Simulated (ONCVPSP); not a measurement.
**americium: ONCV pseudisation with PBEsol, fully relativistic reference atom.**

* Element: americium
* Generator: ONCVPSP 4.0.1
* Type: optimised norm-conserving Vanderbilt (ONCV)
* Functional: PBEsol
* Relativity: fully relativistic
* Frozen core: [Xe] 4f14 5d10 6s2
* Valence charge: 15
* Reference configuration: 5f7 6p6 7s2
* Partial waves: 7s: rc 3.50 bohr, ncon 5, nbas 10, qcut 2.2 1/bohr, 2 projectors, debl 2.4 Ha; 6p: rc 1.95 bohr, ncon 4, nbas 8, qcut 4.8 1/bohr, 2 projectors, debl 3 Ha; d scattering state at 0.44 Ha: rc 3.45 bohr, ncon 3, nbas 6, qcut 3 1/bohr, 1 projector; 5f: rc 1.25 bohr, ncon 4, nbas 7, qcut 8.8 1/bohr, 2 projectors, debl 1.3 Ha
* Local potential: polynomial inside 1.20 bohr (lpopt 4, dvloc0 0 Ha)
* Core correction: Teter function, parameters optimised by the program

Open shells are filled in proportion to 2j + 1.

All-electron outer shells of the reference configuration (PBEsol, scalar-relativistic, ld1.x):

```csv
shell,level (eV),outermost node (bohr),outermost maximum (bohr)
6p,-22.90,0.83,1.52
7s,-3.91,1.66,3.43
5f,-2.56,0.41,0.96
```

(1) Is a potential produced?

Answers

(1) No. ONCVPSP 4.0.1 stopped with "ERROR pspot: first pseudo wave function has node, program will stop": the optimised pseudo-wave of the first projector has a node, so the radial equation cannot be inverted for a potential. It happened in the s channel.

Run time: the ONCVPSP run behind this lasted 0.88 s of wall time on one thread (processor not recorded).
